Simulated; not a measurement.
`O[Si]1(F)CO1` + `[OH][Cd][Cl]` → `O[Si]1(O)CO1` + `[F][Cd][Cl]`  (redistribution)

Calculated with an electronic-structure code (gas phase, PBE0-D4/def2-TZVP geometries, no zero-point term in ΔE). CCSD(T)/CBS is the MP2 limit (def2-TZVPP, def2-QZVPP) plus CCSD(T) − MP2 in def2-TZVPP, frozen cores. DFT in def2-TZVPP. def2 core potentials past Kr. For Cd outer-core shells are correlated without core-valence functions, which leaves a few kJ/mol of doubt a bond. One conformer a species, not always the lowest.

```csv
species,PBE energy (Eh)
`O[Si]1(F)CO1`,-579.48770
`[OH][Cd][Cl]`,-703.63077
`O[Si]1(O)CO1`,-555.46129
`[F][Cd][Cl]`,-727.65507
```

(1) Work out ΔE.

Largest T1 diagnostic among the species: 0.015.

Results:

(1) ΔE = (-555.46129) + (-727.65507) − (-579.48770) − (-703.63077) = 0.00211 Eh = +5.5 kJ/mol. CCSD(T)/CBS gives +5.9 kJ/mol.

In def2-TZVPP, CCSD(T) changes the Hartree–Fock value by +14.6 kJ/mol (the triples alone add +1.9 kJ/mol) and MP2 changes it by +19.2 kJ/mol. From BLYP to BHLYP (50 % exact exchange), in def2-TZVPP and without D4, ΔE moves by −5.7 kJ/mol.

Wall-clock times of runs on species here (3 to 9 atoms): PBE0-D4/def2-TZVPP single point (4 runs), 1.7 to 4 s each; PBE0-D4/def2-TZVP vibrational analysis (4 runs), 23 s to 3 min each. They ran on 2 threads of Arm Neoverse V1 (where recorded). Some hosts were shared, and the program was a development build.
